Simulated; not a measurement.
Reactions of `[SiH3][SiH2][S][GeH3]`.

Program: an electronic-structure code. Geometries: PBE0-D4/def2-TZVP. ΔE: electronic, gas phase. CBS: MP2 limit from def2 TZ/QZ plus the TZ coupled-cluster correction, frozen cores. This one scheme is used for every species. DFT in def2-TZVPP. B3LYP here is the variant with VWN-RPA as its local correlation; programs differ in this. def2 core potentials past Kr. For Ge, In, Se outer-core shells are correlated without core-valence functions, which leaves a few kJ/mol of doubt a bond. Scalar relativity is left out up to krypton. One conformer a species, not always the lowest.

```json
{"reaction": "`[SiH3][SiH2][S][GeH3]` + `O[SiH](F)[SeH]` → `F[SiH]([SeH])O[SiH3]` + `[SiH3][S][GeH3]`", "B3LYP-D4 (eV)": "-1.00", "MP2/CBS(def2) (eV)": "-1.08", "r2SCAN-D4 (eV)": "-0.93"}
{"reaction": "`[SiH3][SiH2][S][GeH3]` + `C#CN` → `C#CN[SiH3]` + `[SiH3][S][GeH3]`", "B3LYP-D4 (eV)": "-0.47", "MP2/CBS(def2) (eV)": "-0.57", "r2SCAN-D4 (eV)": "-0.42"}
{"reaction": "`[SiH3][SiH2][S][GeH3]` + `CCN` → `CC[NH][GeH3]` + `[SiH3][SiH2]S`", "B3LYP-D4 (eV)": "0.56", "MP2/CBS(def2) (eV)": "0.56", "r2SCAN-D4 (eV)": "0.58"}
{"reaction": "`[SiH3][SiH2][S][GeH3]` + CH₃NH₂ → `CN[SiH2][SiH3]` + `[SH][GeH3]`", "B3LYP-D4 (eV)": "0.23", "MP2/CBS(def2) (eV)": "0.32", "r2SCAN-D4 (eV)": "0.26"}
{"reaction": "`[SiH3][SiH2][S][GeH3]` + `O=C(O)O` → `O=C(O)O[SiH2][SiH3]` + `[SH][GeH3]`", "B3LYP-D4 (eV)": "-0.17", "MP2/CBS(def2) (eV)": "-0.09", "r2SCAN-D4 (eV)": "-0.13"}
{"reaction": "`[SiH3][SiH2][S][GeH3]` + `[Cl][InH2]` → `[Cl][InH][GeH3]` + `[SiH3][SiH2]S`", "B3LYP-D4 (eV)": "-0.07", "MP2/CBS(def2) (eV)": "-0.06", "r2SCAN-D4 (eV)": "-0.05"}
{"reaction": "`[SiH3][SiH2][S][GeH3]` + `OCO` → `OCO[SiH3]` + `[SiH3][S][GeH3]`", "B3LYP-D4 (eV)": "-0.73", "MP2/CBS(def2) (eV)": "-0.80", "r2SCAN-D4 (eV)": "-0.69"}
```

Task: Give the CCSD(T)/CBS values in the same order. (An estimate is asked.)

Result: Computed: -1.02, -0.49, 0.54, 0.28, -0.15, -0.08, -0.73 eV.

Largest T1 diagnostic: 0.015, for `O=C(O)O[SiH2][SiH3]`.

Wall times of runs on species here (4 to 13 atoms): PBE0-D4/def2-TZVPP single point (18 runs), 0.6 to 5.5 s each on 2 to 4 threads, plus one NVIDIA H100 GPU for one of the runs; PBE0-D4/def2-TZVP vibrational analysis (15 runs), 5.5 s to 2.5 min each on 2 to 4 threads, plus one NVIDIA H100 GPU for one of the runs. They ran on various AMD EPYC, Arm Neoverse and Intel Xeon processors (where recorded). Some hosts and some GPUs were shared with other jobs. The program was a development build.
